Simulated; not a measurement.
Relaxations of different proposals for one formula. [H7OSi2]+, drawn as [SiH3][OH+][SiH3]. Multiplicity 1 throughout.

Each start was first relaxed at a cheaper level, as named. Atoms are numbered as in the pre-relaxed start A:

```xyz
10

Si     1.4851    -0.5034     0.4800
O     -0.0050    -0.3231    -0.5125
Si    -1.4728     0.6775    -0.1957
H      2.5632    -0.0868    -0.4237
H      1.1751     0.4312     1.5683
H      1.4981    -1.9225     0.8523
H     -0.0338    -0.8332    -1.3381
H     -1.9484     0.1831     1.1008
H     -2.3027     0.3259    -1.3538
H     -0.9587     2.0512    -0.1777
```
Charge +1, spin multiplicity 1.

Method: frozen-core MP2/def2-TZVP, restricted.

|  | start | first stationary point | final structure | point group | ΔE (kcal/mol) |
|---|---|---|---|---|---|
| A | every atom displaced at random, sigma 0.30 A; pre-relaxed with B3LYP (VWN5)/def2-TZVP | minimum | same bonds | C1 (nearly Cs) | 0.0 |
| B | every atom displaced at random, sigma 0.10 A; pre-relaxed with B3LYP (VWN5)/def2-TZVP | minimum | same bonds | C1 (nearly Cs) | 0.0 |
| C | positions of Si1 and O2 exchanged; pre-relaxed with B3LYP (VWN5)/def2-TZVP | minimum | [OH2+][SiH2][SiH3] | C1 | 25.9 |
| D | all coordinates scaled by 0.88; pre-relaxed with B3LYP (VWN5)/def2-TZVP | minimum | same bonds | C1 (nearly Cs) | 0.0 |

ΔE is the electronic energy of the final structure above the lowest one found. Bonds are judged by distance (1.2 times the sum of covalent radii, 1.32 for bridging hydrogen, 1.5 where pieces are held stiffly; atoms across a flat four-ring of two O, N, S or halogen bridges, and doubly bridged s-block atoms, are not joined). A few starts can't show that the lowest structure is among them.
